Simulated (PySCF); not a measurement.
Structure problem from calculated spectra and properties.

Elements present: B, C, H and N. Monoisotopic mass: 101.1376 u.

- Rotational structure: rotational constants A, B, C: 4.201, 1.451, 1.421 GHz [PBE0-D3(BJ)/def2-SVP]
- XPS: B1s 193.3, C1s 291.0, C1s 291.1, C1s 291.7, C1s 291.9 (×2), N1s 406.6 eV [ΔSCF SCAN, pcX-2 on the ionised atom, pcseg-1 elsewhere, spin-free X2C]
- Polarisability: 89.7 au [B3LYP/def2-SVPD]
- NMR, other nuclei: isotropic shieldings of nuclei other than C and H, by class: 111 (1 B), 206 (1 N) ppm [GIAO PBE0/pcSseg-1]
- 13C NMR: chemical shifts (computed TMS as zero) by class: 66.1 (1 C), 48.9 (2 C), 17.8 (1 C), 12.8 (1 C) ppm [GIAO PBE0/pcSseg-1]
- UV, first state: lowest singlet excitation: 6.77 eV (183 nm, f = 0.034 summed over 2 states within 0.01 eV) [TDDFT B3LYP/def2-SVPD]
- Triplet: lowest triplet excitation (Tamm–Dancoff): 6.70 eV [TDA B3LYP/def2-SVPD]
- 1H NMR: chemical shifts (computed TMS as zero) by class: 2.62 (2 H), 2.36 (6 H), 2.16 (3 H), 1.20 (2 H), 0.94 (3 H) ppm [GIAO PBE0/pcSseg-1]
- Valence photoelectron: vertical ionisation energy: 9.91 eV [ΔSCF B3LYP/def2-SVPD]
- Dipole: 5.19 D [B3LYP/def2-SVPD]

Gas-phase values; electronic properties from PySCF, density fitting. Levels stand in brackets. Geometry: PBE0-D3(BJ)/def2-SVP, one conformer, isolated molecule. Each NMR value is the plain mean over a class of atoms that symmetry, rotation or inversion makes alike.

Question: Which formula fits the mass and the elements?

Answer: C5H16BN (calculated 101.1376). No other formula that holds each of these elements comes within 0.0003 u with a fitting electron parity and a possible valence count.

Question: Give a SMILES that accounts for the data.

Answer: Numbering: `[BH3-:1][N+:2]([CH3:3])([CH3:4])[CH2:5][CH2:6][CH3:7]`. 5 carbons fall into 4 classes; from least to most shielded: sp3 carbon bound to nitrogen [C5] (66.1 ppm), N-methyl carbon [C3/C4] (48.9 ppm, 2 C), chain CH2 carbon [C6] (17.8 ppm), methyl carbon [C7] (12.8 ppm). Hydrogen classes from least to most shielded: 2 H on an sp3 carbon bound to nitrogen, C5 (2.62 ppm), 6 H on 2 N-methyl carbons, C3/C4 (2.36 ppm, a mean of values up to 0.6 ppm apart in this geometry), 3 H on a four-coordinate boron, B1 (2.16 ppm), 2 H on a chain CH2 carbon, C6 (1.20 ppm), 3 H on a methyl carbon, C7 (0.94 ppm). The other shieldings belong to: 111 ppm, four-coordinate boron [B1]; 206 ppm, nitrogen bonded to B and 3 C [N2]. The core levels belong to: B1s 193.3 eV, four-coordinate boron [B1]; C1s 291.0 eV, methyl carbon [C7]; C1s 291.1 eV, chain CH2 carbon [C6]; C1s 291.7 eV, sp3 carbon bound to nitrogen [C5]; C1s 291.9 eV, N-methyl carbon [C3/C4]; N1s 406.6 eV, nitrogen bonded to B and 3 C [N2]. By its constants the optimised geometry is a nearly prolate symmetric top. Structure: `[BH3-][N+](C)(C)CCC`. Computed isomers that give other values at the same levels: `CCC(C)(C)[BH2-][NH3+]` (rotational constant A: 2.504 GHz; this holds for the one conformer computed). The assignments are read from this structure; whether some other isomer fits the data as well wasn't checked.

The values belong to the conformer `[BH3-:1][N+:2]([CH3:3])([CH3:4])[CH2:5][CH2:6][CH3:7]`: B1–N2–C5–C6 179°, N2–C5–C6–C7 180°.

Timing: 5 timed runs behind this (inputs of 23 atoms) needed 35 s to 5.1 min of wall time each (median 79 s), on one thread (processor not recorded). For example: PBE0/pcSseg-1 NMR shielding, 35 s; PBE0-D3(BJ)/def2-SVP geometry optimisation (2 runs), 58 to 79 s each; TDDFT B3LYP/def2-SVPD, 5.1 min. The times give a sense of scale, and aren't a controlled comparison.
